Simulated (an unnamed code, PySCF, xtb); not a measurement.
Energy difference 2 R1 + R2 + 3 R3 → 5 P1 + P2, each structure at its B3LYP-D3(BJ)/def2-TZVP stationary point, reached from a drawn start (curvature not checked).
P1, H2 (SMILES [H][H]) (charge 0, multiplicity 1):
```xyz
2

H      0.0000     0.0000     0.3720
H      0.0000     0.0000    -0.3720
```
R1, H2O (SMILES O) (charge 0, multiplicity 1):
| atom | x (Å) | y (Å) | z (Å) |
|---|---|---|---|
| O | 0.0000 | 0.0000 | 0.3896 |
| H | 0.0000 | 0.7650 | -0.1949 |
| H | 0.0000 | -0.7650 | -0.1949 |
R2: HCl (SMILES Cl), charge 0, multiplicity 1.
R3: SiH4 (SMILES [SiH4]), charge 0, multiplicity 1.
P2, ClH7O2Si3 (SMILES [SiH3]O[SiH](Cl)O[SiH3]) (charge 0, multiplicity 1):
```xyz
13

Si     0.0319     1.4322    -0.4346
O     -1.3623     0.6201    -0.3444
Si    -2.2609    -0.4887     0.4778
O      1.2544     0.4590    -0.8545
Si     2.1877    -0.8029    -0.3523
Cl     0.4442     2.2411     1.4196
H     -0.0901     2.5112    -1.4123
H     -1.6990    -0.6924     1.8308
H     -3.6465     0.0136     0.5746
H     -2.2391    -1.7656    -0.2675
H      3.2310    -0.3175     0.5750
H      1.3392    -1.8034     0.3355
H      2.8097    -1.4069    -1.5475
```

```
level                                                     reaction energy (kJ/mol)  minus MP2/CBS(cc-pV(T+d)Z, cc-pV(Q+d)Z) + ΔCCSD(T)/cc-pV(T+d)Z
--------------------------------------------------------  ------------------------  --------------------------------------------------------------
GFN1-xTB                                                                    -573.5                                                          -152.6
HF/cc-pV(D+d)Z                                                              -302.0                                                           119.0
HF/cc-pV(Q+d)Z                                                              -395.9                                                            25.1
revPBE-D3(BJ)/def2-TZVPP                                                    -383.8                                                            37.2
r2SCAN/def2-TZVPP                                                           -424.1                                                            -3.1
B3LYP/def2-TZVPP                                                            -380.8                                                            40.1
PBE0-D4/def2-TZVPP                                                          -386.8                                                            34.2
BHLYP/def2-TZVPP                                                            -395.1                                                            25.9
wB97M-V/def2-TZVPP                                                          -416.6                                                             4.4
MP2/cc-pV(T+d)Z                                                             -455.2                                                           -34.2
MP2/cc-pV(Q+d)Z                                                             -458.2                                                           -37.2
SCS-MP2/cc-pV(Q+d)Z                                                         -441.6                                                           -20.6
CCSD(T)/cc-pV(D+d)Z                                                         -320.9                                                           100.0
MP2/CBS(cc-pV(T+d)Z, cc-pV(Q+d)Z) + ΔCCSD(T)/cc-pV(T+d)Z                    -421.0                                                             0.0
```

 The comparison column counts from a level with limits of its own.

P less R. No zero-point or thermal terms. One arrangement of each flexible species, with no search for the lowest.

Cores are frozen in the correlated methods. CBS(a, b) extrapolates the correlation energy as X⁻³ and adds the Hartree–Fock energy of set b.

Codes used: unnamed code (Gaussian basis) for Hartree–Fock, density functionals and correlated methods; PySCF for the D3/D4 terms; xtb for the GFN methods. No computed number here is a measurement.

The unnamed code is an electronic-structure program.
